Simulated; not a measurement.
Species: Md13+. Configuration: [Hg] 5f6 6p2 (the NIST ground configuration). Calculated with a radial shooting solver on a logarithmic mesh with Libxc functionals: scalar-relativistic Kohn-Sham, PBE, spin-unpolarised, spherical densities, point nucleus.

Normalised radial functions P(r) = r R(r), r in bohr:

| r | 5p | 5f |
|---|---|---|
| 0.002365 | 0.0320 | 0.0000 |
| 0.003154 | 0.0494 | 0.0000 |
| 0.004173 | 0.0747 | 0.0000 |
| 0.005566 | 0.1128 | 0.0000 |
| 0.007364 | 0.1647 | 0.0001 |
| 0.009822 | 0.2358 | 0.0003 |
| 0.0131 | 0.3220 | 0.0008 |
| 0.01733 | 0.4077 | 0.0021 |
| 0.02312 | 0.4671 | 0.0056 |
| 0.03059 | 0.4464 | 0.0141 |
| 0.0408 | 0.2839 | 0.0344 |
| 0.05398 | -0.0342 | 0.0767 |
| 0.072 | -0.4335 | 0.1609 |
| 0.09526 | -0.6457 | 0.2969 |
| 0.1271 | -0.3875 | 0.4830 |
| 0.1681 | 0.3091 | 0.6431 |
| 0.2242 | 0.8905 | 0.6490 |
| 0.2967 | 0.6024 | 0.3662 |
| 0.3957 | -0.5204 | -0.2177 |
| 0.5236 | -1.4335 | -0.8440 |
| 0.6983 | -1.3962 | -1.2005 |
| 0.9239 | -0.7507 | -1.1033 |
| 1.232 | -0.2199 | -0.6976 |
| 1.63 | -0.0342 | -0.2964 |
| 2.175 | -0.0021 | -0.0718 |
| 2.877 | 0.0000 | -0.0089 |
| 3.838 | 0.0000 | -0.0004 |

5p: eigenvalue -534.34 eV, 3 radial nodes at r = 0.0526, 0.150, 0.351 bohr, <r> = 0.624 bohr, 90 % of the charge inside 0.882 bohr. 5f: eigenvalue -232.29 eV, 1 radial node at r = 0.359 bohr, <r> = 0.850 bohr, 90 % of the charge inside 1.26 bohr.

Time and hardware: the calculation behind this needed 0.2 s of wall time on one thread (processor not recorded).
